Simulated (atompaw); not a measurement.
I (Z = 53): PAW (atompaw) pseudisation with PBE, scalar-relativistic reference atom.

* Element: iodine (I)
* Generator: atompaw 4.2.0.5
* Type: PAW
* Functional: PBE
* Relativity: scalar-relativistic
* Frozen core: [Kr] 4d10
* Valence charge: 7
* Reference configuration: 5s2 5p5
* Partial waves: 5s (bound): rc 2.35 bohr; 5s channel at 0.25 Ry: rc 2.35 bohr; 5p (bound): rc 2.35 bohr; 5p channel at 0.5 Ry: rc 2.35 bohr
* Local potential: vpsmatchnc scheme with l = 2 at 1 Ry, radius 2.05 bohr
* Core correction: smooth core density matched at 1.75 bohr
* Augmentation charge: sinc compensation charge, radius 2.35 bohr; PAW radius 2.35 bohr; waves and projectors: modrrkj vanderbiltortho

(1) Does the generator finish with these settings?

Answers

(1) No. atompaw 4.2.0.5 stopped with "atompaw: The overlap operator has at least one negative eigenvalue!": the overlap operator built from these waves and projectors is not positive definite.

Run time: the atompaw run behind this lasted 3.2 s of wall time on one thread (processor not recorded).
